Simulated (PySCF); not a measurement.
Isomers of C5H11N3Si, one GFN2-xTB conformer each. Single-point energies are computed at PBE0/pcSseg-1 (PySCF, gas phase, no added dispersion term), electronic only.

Question: Rank them by PBE0/pcSseg-1 energy, lowest first (kcal/mol).
A. `C[Si](C)(C)c1[nH]nnc1`
B. `[CH3:1][CH2:2][CH2:3][n:4]1[n:5][cH:6][c:7]([SiH3:8])[n:9]1` with C1–C2–C3–N4 67°, C2–C3–N4–N5 73°
C. `[CH3:1][CH:2]([CH3:3])[n:4]1[n:5][cH:6][c:7]([SiH3:8])[n:9]1` with C1–C2–N4–N5 -60°
D. `[CH3:1][c:2]1[n:3][cH:4][n:5][n:6]1[SiH:7]([CH3:8])[CH3:9]` with N5–N6–Si7–C8 -49°

Answer: D (0.0), A (23.8), C (44.4), B (46.4).

Neighbours under 2.5 kcal/mol apart (CC(C)n1ncc([SiH3])n1 and CCCn1ncc([SiH3])n1) can change places with a better method, another conformer or zero-point energy. GFN2-xTB itself gives, in the same order: 0.0, 48.0, 18.8, 21.3. Both levels put the same isomer lowest; measured from each level's own lowest isomer, the values differ by up to 25.6 kcal/mol (CC(C)n1ncc([SiH3])n1: 18.8 against 44.4).

Q: Which frontier levels, dipoles and rotational constants go with these structures?

A: 
```csv
SMILES,"HOMO (eV, PBE0/pcSseg-1)",LUMO (eV),dipole (D),"A, B, C (MHz)"
Cc1ncnn1[SiH](C)C,-7.37,0.07,3.21,"2181, 1030, 895.0"
C[Si](C)(C)c1cnn[nH]1,-7.45,-0.20,5.05,"2339, 891.1, 820.7"
CC(C)n1ncc([SiH3])n1,-7.53,-0.18,1.10,"3713, 705.8, 684.9"
CCCn1ncc([SiH3])n1,-7.57,-0.27,1.00,"3001, 753.0, 673.9"
```

Run times: 4 timed runs behind this (PBE0/pcSseg-1 NMR shielding; inputs of 20 atoms) needed 48 s to 2.4 min of wall time each, on one thread of Arm Neoverse V1 (where recorded). Some hosts were shared with other jobs, which can slow a run.
